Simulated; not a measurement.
`CC([SiH3])BF` + `OCF` → `FBOCF` + `CC[SiH3]`  (ligand exchange at a B–C bond)

Isolated molecules relaxed with PBE0-D4/def2-TZVP; ΔE leaves out vibrations. CCSD(T)/CBS is the MP2 limit (def2-TZVPP, def2-QZVPP) plus CCSD(T) − MP2 in def2-TZVPP, frozen cores. Functionals use def2-TZVPP. Each species was taken in one conformer, which may not be the lowest.

`CC([SiH3])BF`:

```xyz
13

C    -1.512   -0.045   -0.124
C    -0.115    0.299    0.404
Si    1.042   -1.176    0.124
B     0.546    1.528   -0.259
F     1.472    2.224    0.394
H    -1.506   -0.151   -1.212
H    -1.890   -0.981    0.295
H    -2.234    0.738    0.121
H    -0.113    0.425    1.495
H     0.443   -2.373    0.773
H     1.181   -1.451   -1.331
H     2.388   -0.923    0.699
H     0.299    1.887   -1.380
```

`OCF`:

```xyz
6

O     0.130   -1.042    0.260
C    -0.245    0.240   -0.044
F     0.287    0.639   -1.254
H     1.066   -1.055    0.479
H     0.095    0.972    0.698
H    -1.332    0.247   -0.139
```

`FBOCF`:

Z-matrix (Å, degrees):
```
C
F 1 1.365
O 1 1.386 2 109.2
H 1 1.091 2 108.2 3 117.5
H 1 1.095 2 107.8 3 -121.4
B 3 1.352 1 120.6 2 -93.2
F 6 1.318 3 117.2 1 177.0
H 6 1.196 3 122.5 1 -4.1
```

`CC[SiH3]`:

```xyz
11

C     0.087   -1.212    0.736
C     0.684    0.081    0.187
Si   -0.533    1.094   -0.820
H     0.820   -1.779    1.316
H    -0.266   -1.862   -0.070
H    -0.765   -1.012    1.389
H     1.552   -0.136   -0.445
H     1.055    0.708    1.004
H    -1.709    1.469    0.013
H    -1.026    0.306   -1.984
H     0.101    2.341   -1.328
```

CCSD(T)/CBS gives -1.24 eV.

Task: Another level gave -1.21 eV. Which?
A. revPBE-D4/def2-TZVPP
B. PBE/def2-TZVPP
C. r2SCANh/def2-TZVPP
D. BLYP/def2-TZVPP

Result: B. PBE -1.21, revPBE-D4 -1.16, BLYP -1.32, r2SCANh -1.27 eV.

Largest T1 diagnostic among the species: 0.013.

From BLYP to BHLYP (50 % exact exchange), in def2-TZVPP and without D4, ΔE moves by −0.05 eV. In def2-TZVPP, CCSD(T) changes the Hartree–Fock value by +0.18 eV (the triples alone add +0.02 eV) and MP2 changes it by +0.19 eV. Leaving LDA and LC-ωPBE aside and taking each functional with its dispersion term where it has one, the values, not all of them listed here, spread over 0.17 eV, from BHLYP-D4 to revPBE-D4.

CCSD(T)/CBS has its own doubt, a few kJ/mol and more with outer-core shells, so smaller differences from it don't rank the levels.

Wall times of runs on species here (6 to 13 atoms): revPBE-D4/def2-TZVPP single point (4 runs), 0.7 to 3.4 s each; PBE0-D4/def2-TZVPP single point (4 runs), 0.9 to 4.8 s each; BHLYP-D4/def2-TZVPP single point (4 runs), 0.95 to 4.6 s each; PBE0-D4/def2-TZVP relaxation (4 runs), 6.5 to 43 s each; MP2/def2-QZVPP single point (4 runs), 4.3 to 30 s each; PBE0-D4/def2-TZVP vibrational analysis (4 runs), 24 s to 2.9 min each. They ran on 2 to 4 threads of Arm Neoverse N1 or Intel Xeon 6975P-C (where recorded). Some hosts were shared, and the program was a development build.
